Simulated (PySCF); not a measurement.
Someone meant to run CASSCF(4,3)/6-31G in PySCF on H3BCl2Si, singlet, geometry from GFN2-xTB.

Input for PySCF:
```python
from pyscf import gto, scf, mcscf
import numpy

mol = gto.Mole()
mol.atom = '''
    B     0.04848020   -0.04441678    0.05135318
    Cl    1.68426399   -0.28184602   -0.43707775
    Cl   -0.43548422   -0.82696048    1.50774796
    Si   -1.20355113    1.06832501   -1.03147852
    H    -2.48823462    1.28286215   -0.36199629
    H    -1.49271844    0.44329993   -2.32656424
    H    -0.64098808    2.38908219   -1.32889964
'''
mol.basis = '6-31g'
mol.verbose = 4
mol.build()

mf = scf.RHF(mol)
mf.kernel()
mc = mcscf.CASSCF(mf, 3, 4)
mc.fix_spin_(ss=0.0)
mc.max_cycle_macro = 1
mc.kernel()
occ = numpy.linalg.eigvalsh(mc.fcisolver.make_rdm1(mc.ci, mc.ncas, mc.nelecas))[::-1]
ss = mc.fcisolver.spin_square(mc.ci, mc.ncas, mc.nelecas)[0]
print('natural occupations', occ.round(4), ' <S^2>', round(ss, 4))
```

What the program printed (banner, timings and long lists left out):

```
******** <class 'pyscf.mcscf.mc1step.CASSCF'> ********
CAS (2e+2e, 3o), ncore = 26, nvir = 25
max_cycle_macro = 1
max_cycle_micro = 4
conv_tol = 1e-07
conv_tol_grad = None
orbital rotation max_stepsize = 0.02
orbital rotation threshold for CI restart = 0.01
augmented hessian ah_max_cycle = 30
augmented hessian ah_conv_tol = 1e-12
augmented hessian ah_linear dependence = 1e-14
augmented hessian ah_level shift = 1e-08
augmented hessian ah_start_tol = 2.5
augmented hessian ah_start_cycle = 3
augmented hessian ah_grad_trust_region = 3
kf_trust_region = 3
kf_interval = 4
ci_response_space = 4
ci_grad_trust_region = 3
with_dep4 0
natorb = False
canonicalization = True
sorting_mo_energy = False
ao2mo_level = 2
internal_rotation = False
******** <class 'pyscf.fci.addons.SpinPenaltyFCISolver'> ********
max. cycles = 50
conv_tol = 1e-08
davidson only = True
linear dependence = 1e-12
level shift = 0.001
max iter space = 12
nroots = 1
pspace_size = 400
spin = None
CASCI E = -1234.26472227481  S^2 = 0.0000000
Set conv_tol_grad to 0.000316228
macro iter   1 (  7 JK    2 micro), CASSCF E = -1234.26505671220  dE = -3.34437383e-04  S^2 = 0.0000000
               |grad[o]|=0.00157  |grad[c]|=0.00287  |ddm|=0.00193  |maxRot[o]|=0.0699
1-step CASSCF not converged,   1 macro (  7 JK   2 micro) steps
CASSCF canonicalization
Density matrix diagonal elements [1.99998746 1.99692438 0.00308817]
CASSCF energy = -1234.26505671220
CASCI E = -1234.26505671220  E(CI) = -3.37240815799305  S^2 = 0.0000000
natural occupations [2.     1.9969 0.0031]  <S^2> 0.0
```

**Question.** Find the mistake and give the fix.

**Answer.** max_cycle_macro is too small. The run doesn't converge: `1-step CASSCF not converged,   1 macro (  7 JK   2 micro) steps`. Mend: leave the default.
```diff
 mc.fix_spin_(ss=0.0)
-mc.max_cycle_macro = 1
 mc.kernel()
```
The mended run converges to -1234.27465 Eh.
